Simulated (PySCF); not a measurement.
CH₃Cl₂Sb, SMILES [Cl][Sb]([Cl])[CH3].

Geometry: B3LYP-D3(BJ)/def2-SVP. The geometry has at least one imaginary mode, so it is a saddle point at that level. The structure was generated by enumeration; whether it is a known compound was not checked. The def2 effective core potentials stand for the cores of Sb; spin–orbit coupling is left out.

These are PySCF with r2SCAN/def2-TZVP values and carry that method's errors.

Symmetry labels are those of the subgroup Cs that the program uses (full group Cs).

Q: List the valence orbital energies around the gap with their symmetry. (Estimate from the structure and the level; the computed values follow.)

A: 
| orbital | symmetry | energy (eV) |
|---|---|---|
| HOMO−7 | A' | -10.95 |
| HOMO−6 | A" | -9.75 |
| HOMO−5 | A' | -9.35 |
| HOMO−4 | A' | -8.67 |
| HOMO−3 | A' | -8.04 |
| HOMO−2 | A" | -7.95 |
| HOMO−1 | A" | -7.84 |
| HOMO | A' | -6.89 |
| LUMO | A' | -2.41 |
| LUMO+1 | A" | -2.38 |
| LUMO+2 | A' | -0.52 |
| LUMO+3 | A' | 1.69 |
